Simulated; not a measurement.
The fermium ion Fm70+, 30 electrons, occupied as [Ar] 3d10 4s2.

All-electron calculation, scalar-relativistic Kohn-Sham, BLYP, spin-polarised, spherical densities, finite nucleus; Fermi nuclear charge, rms radius 5.89 fm (estimated from 0.836 A^(1/3) + 0.57 fm). Program: a radial shooting solver on a logarithmic mesh with Libxc functionals.

Energy parts (eV):
| part | energy |
|---|---|
| total | -819481.39 |
| kinetic | 1026099.97 |
| electron-nucleus | -1953010.56 |
| Hartree | 117353.24 |
| exchange-correlation | -9924.04 |

Orbitals (lengths in bohr, moments of r in powers of bohr; r(max) is where P^2 peaks; r(90%) holds 90 % of the orbital's charge):
orbital,occ.,eigenvalue (eV),<r^2>,r(max),<r>,r(90%)
1s,2,-147331.3,0.0002049,0.006919,0.01200,0.0224
2s,2,-32223.75,0.003013,0.04220,0.05022,0.0788
2p,6,-26826.29,0.002825,0.03701,0.04796,0.0786
3s,2,-11565.93,0.01873,0.1192,0.1279,0.188
3p,6,-10072.22,0.02050,0.1235,0.1330,0.198
3d,10,-8995.612,0.01692,0.1009,0.1208,0.185
4s,2,-5755.722,0.07123,0.2499,0.2514,0.356

The highest occupied level is 4s at -5755.7 eV. For comparison, the ionisation energy in NIST's Atomic Spectra Database is 5760 eV (theoretical). In exact Kohn-Sham theory the highest level is minus the ionisation energy, but local and semilocal functionals leave it too shallow, through self-interaction and a potential that decays too fast; potentials with the right tail come closer. The electron density at the nucleus is 1.371e+07 e/bohr^3 (large components only).

Beside tabulated values, note that scalar-relativistic runs lack spin-orbit coupling.

The run behind this took 0.21 s on one thread (processor not recorded).
